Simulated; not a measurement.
Dispersion coefficients C6 (hartree bohr^6) between ground-configuration atoms and ions, from the Casimir-Polder integral (3/pi) of alpha_A(iw) alpha_B(iw). Calculated with a radial shooting solver on a logarithmic mesh with Libxc functionals: scalar-relativistic Kohn-Sham, LDA (Slater exchange, Perdew-Wang correlation), spin-polarised, spherical densities, finite nucleus; open shells are filled with parallel spins first (spin-orbit coupling, left out, can overturn this in heavy ions); Fermi nuclear charge, rms radius of each element as measured or else 0.836 A^(1/3) + 0.57 fm. Response by self-consistent Sternheimer equations with the Hartree and adiabatic LDA kernel, the relativistic mass of each level held fixed and spin-orbit coupling left out. For heavy and open-shell atoms this level of theory can miss by tens of per cent.

\begin{tabular}{lrrrrrr}
C6 & Rn+ & Gd2+ & Cu2+ & Ti+ & Sb+ & At+ \\ \hline
Rn+ & 229.6 &  &  &  &  &  \\
Gd2+ & 133.4 & 78.53 &  &  &  &  \\
Cu2+ & 43.21 & 25.90 & 8.991 &  &  &  \\
Ti+ & 219.6 & 126.7 & 37.23 & 262.8 &  &  \\
Sb+ & 213.4 & 123.2 & 38.80 & 216.9 & 201.9 &  \\
At+ & 236.6 & 137.2 & 44.10 & 230.5 & 221.1 & 244.3 \\
\end{tabular}

Static polarisabilities (bohr^3): Rn+ ([Hg] 6p5) 22.45, Gd2+ ([Xe] 4f7 5d1) 13.70, Cu2+ ([Ar] 3d9) 3.250, Ti+ ([Ar] 3d2 4s1) 42.67, Sb+ ([Kr] 4d10 5s2 5p2) 24.65, At+ ([Hg] 6p4) 24.37. The combination rule 2 Ca Cb / ((alpha_b/alpha_a) Ca + (alpha_a/alpha_b) Cb) gives 220.8 for Sb+-At+, against 221.1 from the integral.

Timing: 6 timed runs behind this took 1.3 to 5.3 s of wall time each (median 3.8 s), on one thread (processor not recorded).
